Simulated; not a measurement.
The numbers below are computed, except where a source is named.
Species: Ce IV. Configuration: [Kr] 4d10 4f1 5s2 5p5.75 5f0.25 (fractional occupations, a model configuration). Level of theory: scalar-relativistic Kohn-Sham, SOGGA, spin-polarised, spherical densities, finite nucleus; open shells are filled with parallel spins first (spin-orbit coupling, left out, can overturn this in heavy ions); Fermi nuclear charge, rms radius 4.8771 fm (a radial shooting solver on a logarithmic mesh with Libxc functionals).

Normalised radial functions P(r) = r R(r), r in bohr:

r	4d down	4f up	4f down
0.002569	0.0001	0.0000	0.0000
0.00351	0.0002	0.0000	0.0000
0.004795	0.0004	0.0000	0.0000
0.006499	0.0009	0.0000	0.0000
0.008878	0.0022	0.0000	0.0000
0.01213	0.0051	0.0000	0.0000
0.01657	0.0118	0.0001	0.0001
0.02264	0.0262	0.0003	0.0003
0.03068	0.0552	0.0009	0.0009
0.04191	0.1129	0.0027	0.0027
0.05726	0.2154	0.0076	0.0076
0.07823	0.3736	0.0204	0.0204
0.1069	0.5686	0.0508	0.0508
0.146	0.7160	0.1157	0.1156
0.1979	0.6637	0.2327	0.2324
0.2703	0.2656	0.4205	0.4200
0.3693	-0.4338	0.6572	0.6562
0.5045	-1.0888	0.8731	0.8714
0.6893	-1.2805	0.9702	0.9682
0.9416	-0.9554	0.9006	0.8987
1.276	-0.4796	0.7118	0.7111
1.743	-0.1501	0.4694	0.4715
2.382	-0.0264	0.2458	0.2493
3.254	-0.0022	0.0951	0.0977
4.445	-0.0001	0.0243	0.0250
6.073	0.0000	0.0034	0.0035
8.231	0.0000	0.0002	0.0002
11.24	0.0000	0.0000	0.0000
15.36	0.0000	0.0000	0.0000

4d down: eigenvalue -135.27 eV, 1 radial node at r = 0.307 bohr, <r> = 0.744 bohr, 90 % of the charge inside 1.12 bohr. 4f up: eigenvalue -30.764 eV, 0 radial nodes, <r> = 1.05 bohr, 90 % of the charge inside 1.78 bohr. 4f down (empty): eigenvalue -29.950 eV, 0 radial nodes, <r> = 1.05 bohr, 90 % of the charge inside 1.79 bohr.

Time and hardware: the run behind this took 0.25 s of wall time on one thread (processor not recorded).
